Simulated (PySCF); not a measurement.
C₇H₁₅N₂ (SMILES C[CH]NC(C)=NC(C)C), doublet, geometry from GFN2-xTB.

PySCF was given this input:
```python
from pyscf import gto, scf, dft

mol = gto.Mole()
mol.atom = '''
    C    -3.420056   -1.597763    0.176505
    C    -2.006349   -1.160448    0.154906
    N    -1.689458    0.157373    0.059383
    C    -0.426847    0.667147   -0.055032
    C    -0.357716    2.178691   -0.113803
    N     0.549685   -0.161215   -0.113423
    C     1.916861    0.263436   -0.214234
    C     2.547757    0.278647    1.183683
    C     2.650365   -0.734252   -1.112300
    H    -4.078469   -0.777320    0.461459
    H    -3.749026   -1.965708   -0.802994
    H    -3.558447   -2.415351    0.884502
    H    -1.187829   -1.848651    0.088333
    H    -2.457648    0.814580    0.091242
    H     0.304786    2.558323    0.662344
    H    -1.341135    2.623173    0.021313
    H     0.037196    2.498121   -1.078251
    H     2.017641    1.271740   -0.653033
    H     2.460331   -0.707771    1.631512
    H     3.598758    0.550886    1.121283
    H     2.036499    0.993352    1.825346
    H     3.703659   -0.474858   -1.188813
    H     2.555801   -1.733532   -0.697006
    H     2.212193   -0.732842   -2.107306
'''
mol.basis = 'sto-3g'
mol.charge = 0
mol.spin = 1
mol.verbose = 4
mol.build()

mf = dft.ROKS(mol)
mf.xc = 'pbe'
mf.kernel()
```

Estimate the Mulliken (on the basis functions themselves) charges in atom order that PBE/STO-3G (PySCF) returns for this input.

C1 -0.26, C2 -0.02, N3 -0.26, C4 0.15, C5 -0.26, N6 -0.28, C7 0.01, C8 -0.24, C9 -0.24, H10 0.08, H11 0.09, H12 0.09, H13 0.10, H14 0.22, H15 0.09, H16 0.08, H17 0.09, H18 0.07, H19 0.09, H20 0.08, H21 0.08, H22 0.08, H23 0.09, H24 0.08

Predict the nuclear repulsion energy from PBE/STO-3G.

461.4602 Eh

Predict the number of basis functions from PBE/STO-3G.

60

Predict the total energy from PBE/STO-3G.

-379.947085 Ha

These values belong to the state on which the SCF converged, which isn't shown to be the lowest.
